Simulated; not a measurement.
Reactions of C₂H₆O₃Si, SMILES `C=C[Si](O)(O)O`.

Computed with an electronic-structure code on PBE0-D4/def2-TZVP structures; ΔE is electronic, products minus reactants. CCSD(T)/CBS adds triple-zeta CCSD(T) − MP2 to the extrapolated MP2 energy (def2 sets, frozen cores). This one scheme is used for every species. Functionals use def2-TZVPP. def2 core potentials past Kr. For Sn, Ti outer-core shells are correlated without core-valence functions, which leaves a few kJ/mol of doubt a bond. Scalar relativity is left out up to krypton. One conformer a species, not always the lowest.

| reaction | PBE-D4 (kJ/mol) | CCSD(T)/CBS(def2) (kJ/mol) |
| --- | --- | --- |
| `C=C[Si](O)(O)O` + `[OH][Ti]([Cl])([Cl])[Cl]` → `C=C[O][Ti]([Cl])([Cl])[Cl]` + `O[SiH](O)O` | 41 | 51 |
| `C=C[Si](O)(O)O` + `C=CC[SiH3]` → `C=C[Si](O)(O)[SiH3]` + `C=CCO` | 183 | 211 |
| `C=C[Si](O)(O)O` + H–F → `O[Si](O)(O)F` + ethylene | -138 | -150 |
| `C=C[Si](O)(O)O` + `O[SiH2]F` → `O[Si](O)(O)O[SiH2]F` + ethylene | -112 | -129 |
| `C=C[Si](O)(O)O` + `[F][SnH3]` → `C=[CH][SnH2][F]` + `O[SiH](O)O` | 23 | 15 |
| `C=C[Si](O)(O)O` + `BO` → `BO[Si](O)(O)O` + ethylene | -83 | -99 |
| `C=C[Si](O)(O)O` + `C=C=C(Cl)O[SiH3]` → `C=C[Si](O)(O)O[SiH3]` + `C=C=C(O)Cl` | -17 | -19 |

Largest T1 diagnostic: 0.024, for `[OH][Ti]([Cl])([Cl])[Cl]`.

Wall-clock times of runs on species here: PBE0-D4/def2-TZVP vibrational analysis (15 runs), 1.2 s to 3.7 min each. They ran on 2 to 4 threads of various AMD EPYC, Arm Neoverse and Intel Xeon processors (where recorded). Some shared hosts; development build.
